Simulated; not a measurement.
Consider the substitution at a C–N bond: `CNC(=O)[SiH2]Cl` + NH₃ → `NC(=O)[SiH2]Cl` + CH₃NH₂.

Isolated molecules relaxed with PBE0-D4/def2-TZVP; ΔE leaves out vibrations. CCSD(T)/CBS adds triple-zeta CCSD(T) − MP2 to the extrapolated MP2 energy (def2 sets, frozen cores). This one scheme is used for every species. Functionals use def2-TZVPP. B3LYP here is the variant with VWN-RPA as its local correlation; programs differ in this. One conformer a species, not always the lowest.

Q: Is it downhill or uphill in electronic energy at CCSD(T)/CBS, and by how much? (Best estimate.)

A: Computed: Uphill: ΔE = +25.6 kJ/mol.

Q: What do these levels give: PBE-D4, r2SCAN-D4, B3LYP, HF/def2-TZVPP, CCSD(T)/def2-TZVPP, CCSD/CBS(def2)? (An estimate is asked.)

A: the program gave: PBE-D4 24.5, r2SCAN-D4 24.9, B3LYP 19.0, HF/def2-TZVPP 13.5, CCSD(T)/def2-TZVPP 25.1, CCSD/CBS(def2) 23.1 kJ/mol.

Largest T1 diagnostic among the species: 0.015.

In def2-TZVPP, CCSD(T) changes the Hartree–Fock value by +11.6 kJ/mol (the triples alone add +2.5 kJ/mol) and MP2 changes it by +13.6 kJ/mol. The D4 term adds +4.3 kJ/mol with B3LYP and +2.7 kJ/mol with PBE0; it sums over pairs of atoms, weighted by their polarisabilities, and B3LYP, whose exchange is more repulsive, gets the larger term.

Wall times of runs on species here (4 to 12 atoms): PBE-D4/def2-TZVPP single point (4 runs), 1.1 to 2.6 s each on 2 to 4 threads, plus one NVIDIA H100 GPU for one of the runs; PBE0-D4/def2-TZVP vibrational analysis (2 runs), 7.5 to 25 s each on 2 threads. They ran on AMD EPYC 7R13 or Arm Neoverse V1 (where recorded). Some hosts and some GPUs were shared, so the times are rough. The program was a development build.
